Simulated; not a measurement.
Values are calculated unless marked as measured or tabulated.
The rutherfordium ion Rf2+, configuration [Xe] 4f14 5d10 5f14 6s1 6p6 7s2 7p1 (not the ground configuration). Level of theory: Dirac Kohn-Sham, revPBE, spin-unpolarised, spherical densities, finite nucleus; open shells fill j = l - 1/2 first; Fermi nuclear charge, rms radius 5.95 fm (estimated from 0.836 A^(1/3) + 0.57 fm) (a radial shooting solver on a logarithmic mesh with Libxc functionals).

Spin-orbit splittings of the eigenvalues, e(l+1/2) - e(l-1/2), with zeta = 2 splitting/(2l+1) and mean radii in bohr:

| shell | occ. | splitting (eV) | zeta (eV) | <r> j=l-1/2 | <r> j=l+1/2 |
|---|---|---|---|---|---|
| 2p | 6 | 7191 | 4794 | 0.03662 | 0.04863 |
| 3p | 6 | 1709 | 1139 | 0.1130 | 0.1344 |
| 3d | 10 | 317.5 | 127.0 | 0.1151 | 0.1211 |
| 4p | 6 | 472.0 | 314.7 | 0.2575 | 0.2977 |
| 4d | 10 | 81.68 | 32.67 | 0.2903 | 0.3016 |
| 4f | 14 | 23.21 | 6.630 | 0.2826 | 0.2879 |
| 5p | 6 | 126.3 | 84.22 | 0.5392 | 0.6223 |
| 5d | 10 | 18.46 | 7.385 | 0.6729 | 0.7003 |
| 5f | 14 | 3.065 | 0.8756 | 0.9095 | 0.9349 |
| 6p | 6 | 21.80 | 14.53 | 1.237 | 1.480 |
| 6d | 0 | 1.633 | 0.6531 | 2.025 | 2.136 |
| 7p | 1 | 3.007 | 2.004 | 3.157 | 3.682 |

The run behind this took 0.3 s of wall time on one thread (processor not recorded).
